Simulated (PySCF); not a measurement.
Someone meant to run DF-MP2/def2-SVP run with PySCF on C$_{4}$H$_{4}$N, charge -1, singlet, geometry from GFN2-xTB (a state made from the parent by changing its charge).

PySCF was given this input:
```python
from pyscf import gto, scf, mp

mol = gto.M(
    atom='''
C     0.274514    1.101906    0.290026
C     1.127797    0.097396   -0.129268
N     0.473524   -1.054940   -0.381024
C    -0.820774   -0.781397   -0.117780
C    -1.004757    0.524963    0.297568
H     0.538253    2.120371    0.556685
H     2.204528    0.155130   -0.263194
H    -1.578065   -1.550794   -0.240893
H    -1.940071    1.002664    0.571296
''',
    basis='def2-svp',
    charge=-1,
    spin=0,
    verbose=3,
)

mf = scf.RHF(mol)
mf = mf.density_fit(auxbasis='def2-universal-jkfit')
mf.kernel()

pt = mp.MP2(mf, frozen=5)
pt.kernel()
print('E(MP2) = %.10f' % pt.e_corr)
```

The log (banner, timings and long lists left out):

```
converged SCF energy = -208.053729074707
E(DFRMP2) = -208.752793587751  E_corr = -0.699064513043595
E(SCS-DFRMP2) = -208.731005769369  E_corr = -0.677276694661947
E(MP2) = -0.6990645130
```

Q: Why isn't this the intended calculation, and what should change?

A: pt.e_corr was printed as the total energy. The run ends without an error and prints the correlation energy, -0.69906 Eh, under the name of the total, which is -208.75279 Eh. Mend: pt.e_tot.
```diff
 pt.kernel()
-print('E(MP2) = %.10f' % pt.e_corr)
+print('E(MP2) = %.10f' % pt.e_tot)
```
